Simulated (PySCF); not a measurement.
All values below come from B3LYP-D3(BJ)/def2-TZVP // BP86-D3(BJ)/def2-SVP (PySCF 2.14.0). Gas-phase values, no solvent. One relaxed conformer stands for a flexible species; it need not be the lowest. B3LYP has the VWN-RPA correlation part, as in Gaussian. 

Reference species: [Zn(N(CH3)2)2] (neutral, multiplicity 1).

```json
{
 "coordination_number": "2",
 "charge on the central atom (meta-Löwdin)": "1.12 e"
}
```

Changed species: [Zn(CH3)2] (0 of 2 CH3 replaced by N(CH3)2; the reference has 2 of 2 CH3 replaced by N(CH3)2).

**Question.** What does the change do to the coordination number and charge on the central atom (meta-Löwdin)?

**Answer.** the coordination number stays essentially unchanged; the charge on the central atom (meta-Löwdin) decreases by 0.08 e, to 1.04 e.
